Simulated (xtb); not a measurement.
xtb input (GFN1-xTB):

```bash
xtb mol.xyz --gfn 1 --sp --chrg 0 --uhf 0
```
mol.xyz:
```
3

Al    -0.00000000    -0.00000000    -0.58860116
O     -0.00000000    -0.00000000    -2.18527441
Cl     0.00000000     0.00000000     1.47847120
```

Output:

```
           -------------------------------------------------
          |                Calculation Setup                |
           -------------------------------------------------

           -------------------------------------------------
          |                 G F N 1 - x T B                 |
           -------------------------------------------------

        Reference                      10.1021/acs.jctc.7b00118
      * Hamiltonian:
        H0-scaling (s, p, d)           1.850000    2.250000    2.000000
        zeta-weighting                 0.000000
      * Dispersion:
        s8                             2.400000
        a1                             0.630000
        a2                             5.000000
        s9                             0.000000
      * Repulsion:
        kExp                           1.500000
        rExp                           1.000000
      * Coulomb:
        alpha                          2.000000
        third order                    atomic
        anisotropic                    false
      * Halogen bond correction:
        rad-scale                      1.300000
        damping                        0.440000

          ...................................................
          :                      SETUP                      :
          :.................................................:
          :  # basis functions                  24          :
          :  # atomic orbitals                  22          :
          :  # shells                            8          :
          :  # electrons                        16          :
          :  # halogen bonds                     1          :
          :  max. iterations                   250          :
          :  Hamiltonian                  GFN1-xTB          :
          :  restarted?                      false          :
          :  GBSA solvation                  false          :
          :  PC potential                    false          :
          :  electronic temp.          300.0000000     K    :
          :  accuracy                    1.0000000          :
          :  -> integral cutoff          0.2500000E+02      :
          :  -> integral neglect         0.1000000E-07      :
          :  -> SCF convergence          0.1000000E-05 Eh   :
          :  -> wf. convergence          0.2000000E-04 e    :
          :  Broyden damping             0.4000000          :
          :  net charge                          0          :
          :  unpaired electrons                  0          :
          ...................................................

 iter      E             dE          RMSdq      gap      omega  full diag
   1    -10.3084073 -0.103084E+02  0.742E+00    4.33       0.0  T
   2    -10.3299791 -0.215718E-01  0.347E+00    4.08       1.0  T
   3    -10.3320875 -0.210835E-02  0.347E+00    4.88       1.0  T
   4    -10.3525878 -0.205004E-01  0.211E-01    4.56       1.0  T
   5    -10.3526314 -0.435356E-04  0.206E-02    4.55       2.8  T
   6    -10.3526313  0.104056E-06  0.112E-02    4.55       5.2  T
   7    -10.3526315 -0.241428E-06  0.149E-03    4.55      38.8  T
   8    -10.3526315 -0.995692E-08  0.128E-04    4.55     452.1  T
   9    -10.3526315 -0.606182E-10  0.286E-05    4.55    2017.3  T

   *** convergence criteria satisfied after 9 iterations ***

         #    Occupation            Energy/Eh            Energy/eV
      -------------------------------------------------------------
         1        2.0000           -0.9578282             -26.0638
         2        2.0000           -0.7138506             -19.4249
         3        2.0000           -0.5592986             -15.2193
         4        2.0000           -0.5130839             -13.9617
         5        2.0000           -0.5130839             -13.9617
         6        2.0000           -0.4954293             -13.4813
         7        2.0000           -0.4925374             -13.4026
         8        2.0000           -0.4925374             -13.4026 (HOMO)
         9                         -0.3252522              -8.8506 (LUMO)
        10                         -0.1107583              -3.0139
        11                         -0.1107583              -3.0139
        12                         -0.1080315              -2.9397
        13                         -0.1080315              -2.9397
       ...                                ...                  ...
        22                          0.9307726              25.3276
      -------------------------------------------------------------
                  HL-Gap            0.1672852 Eh            4.5521 eV
             Fermi-level           -0.4088948 Eh          -11.1266 eV

 SCC (total)                   0 d,  0 h,  0 min,  0.005 sec
 SCC setup                      ...        0 min,  0.000 sec (  3.410%)
 Dispersion                     ...        0 min,  0.000 sec (  1.259%)
 classical contributions        ...        0 min,  0.000 sec (  0.772%)
 integral evaluation            ...        0 min,  0.001 sec ( 24.241%)
 iterations                     ...        0 min,  0.002 sec ( 36.464%)
 molecular gradient             ...        0 min,  0.001 sec ( 27.264%)
 printout                       ...        0 min,  0.000 sec (  6.049%)

         :::::::::::::::::::::::::::::::::::::::::::::::::::::
         ::                     SUMMARY                     ::
         :::::::::::::::::::::::::::::::::::::::::::::::::::::
         :: total energy             -10.320985387431 Eh    ::
         :: gradient norm              0.027384990096 Eh/a0 ::
         :: HOMO-LUMO gap              4.552061749906 eV    ::
         ::.................................................::
         :: SCC energy               -10.352631517955 Eh    ::
         :: -> electrostatic           0.059345171341 Eh    ::
         :: repulsion energy           0.032337169831 Eh    ::
         :: dispersion energy         -0.000691039307 Eh    ::
         :: halogen bond corr.         0.000000000000 Eh    ::
         :: add. restraining           0.000000000000 Eh    ::
         :: total charge               0.000000000000 e     ::
         :::::::::::::::::::::::::::::::::::::::::::::::::::::

           -------------------------------------------------
          |                Property Printout                |
           -------------------------------------------------

    * Orbital Energies and Occupations

         #    Occupation            Energy/Eh            Energy/eV
      -------------------------------------------------------------
         1        2.0000           -0.9578282             -26.0638
         2        2.0000           -0.7138506             -19.4249
         3        2.0000           -0.5592986             -15.2193
         4        2.0000           -0.5130839             -13.9617
         5        2.0000           -0.5130839             -13.9617
         6        2.0000           -0.4954293             -13.4813
         7        2.0000           -0.4925374             -13.4026
         8        2.0000           -0.4925374             -13.4026 (HOMO)
         9                         -0.3252522              -8.8506 (LUMO)
        10                         -0.1107583              -3.0139
        11                         -0.1107583              -3.0139
        12                         -0.1080315              -2.9397
        13                         -0.1080315              -2.9397
        14                         -0.0772701              -2.1026
        15                         -0.0772701              -2.1026
        16                         -0.0688976              -1.8748
        17                         -0.0239214              -0.6509
        18                         -0.0239214              -0.6509
Note: The following floating-point exceptions are signalling: IEEE_DENORMAL
normal termination of xtb
        19                          0.0411129               1.1187
       ...                                ...                  ...
        22                          0.9307726              25.3276
      -------------------------------------------------------------
                  HL-Gap            0.1672852 Eh            4.5521 eV
             Fermi-level           -0.4088948 Eh          -11.1266 eV

  Mulliken/CM5 charges         n(s)   n(p)   n(d)
     1Al    0.57929  0.55135   0.989  0.900  0.531
     2O    -0.52573 -0.54129   1.706  4.819  0.000
     3Cl   -0.05356 -0.01006   1.880  5.179 -0.005

Wiberg/Mayer (AO) data.
largest (>0.10) Wiberg bond orders for each atom

 ---------------------------------------------------------------------------
     #   Z sym  total        # sym  WBO       # sym  WBO       # sym  WBO
 ---------------------------------------------------------------------------
     1  13 Al   3.430 --     2 O    2.063     3 Cl   1.367
     2   8 O    2.236 --     1 Al   2.063     3 Cl   0.173
     3  17 Cl   1.540 --     1 Al   1.367     2 O    0.173
 ---------------------------------------------------------------------------

Topologies differ in total number of bonds
Writing topology from bond orders to xtbtopo.mol

 dipole moment from electron density (au)
     X       Y       Z
   0.0000   0.0000   1.7134  total (Debye):    4.355

           -------------------------------------------------
          | TOTAL ENERGY              -10.320985387431 Eh   |
          | GRADIENT NORM               0.027384990096 Eh/α |
          | HOMO-LUMO GAP               4.552061749906 eV   |
           -------------------------------------------------

------------------------------------------------------------------------
------------------------------------------------------------------------
 total:
 SCF:
```
